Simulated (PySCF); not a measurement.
Species: C3H8N2OSi.
SMILES: `O=C[SiH]1NCCN1`

A linear-response calculation (PySCF, def2-SVPD basis, gas phase, vertical, core orbitals frozen in the response) gave these numbers; the functional is withheld.

Orbital energies (eV): HOMO-3 -11.45, HOMO-2 -9.23, HOMO-1 -8.33, HOMO -7.88, LUMO -0.36, LUMO+1 1.14, LUMO+2 1.69.

```
state  E (eV)       f  main configurations (H = HOMO, L = LUMO)
   S1    3.02  0.0008                    H→L (83%), H-2→L (12%)
   S2    5.05   0.027                               H-1→L (96%)
   S3    5.43   0.014                    H-2→L (76%), H→L (14%)
   S4    6.26  0.0008                H-1→L+1 (66%), H→L+2 (10%)
   S5    6.30  0.0022                               H→L+1 (69%)
   S6    6.42   0.011   H→L+2 (65%), H→L+5 (11%), H-1→L+1 (10%)
```

Triplets, Tamm–Dancoff:

```csv
state,E (eV),λ (nm),"main configurations (H = HOMO, L = LUMO)"
T1,2.34,529.1,"H→L (80%), H-2→L (13%)"
T2,4.81,258.0,H-1→L (85%)
T3,5.14,241.0,"H-2→L (68%), H→L (12%)"
T4,5.75,215.5,"H-7→L (59%), H-4→L (12%)"
```

Vertical ionisation energy by ΔSCF with the same functional: 8.70 eV. Mean static polarisability: 77.2 au.

Question: Which of these was used?
A. PBE0
B. HF
C. PBE
D. CAM-B3LYP

Answer: D. CAM-B3LYP is range-separated, 19% exact exchange at short range and 65% at long range (ω = 0.33 bohr⁻¹). In this run −ε(HOMO) = 7.88 eV differs from the ΔSCF value by -0.82 eV, and S1 differs from the orbital gap of 7.53 eV by -4.51 eV. The ratio −ε(HOMO)/IP is 0.91. Usual ranges for neutral molecules in this basis: 0.85 to 0.93 with CAM-B3LYP, 0.5 to 0.7 with PBE, 0.7 to 0.83 with PBE0; Hartree–Fock can't fall below 1, since the ion's relaxation only lowers the ΔSCF value.

Computed with TDDFT CAM-B3LYP/def2-SVPD, vertical, gas phase, core orbitals frozen in the response in PySCF. The structure is a single PBE0-D3(BJ)/def2-SVP conformer in the gas phase; no vibrational or solvent corrections.

On an Intel Xeon at 2.50 GHz with one thread, shared host with 64 logical CPUs at a one-minute load of 64, this took 11 min wall, 9.2 min CPU and 1.0 GiB of memory at its peak.
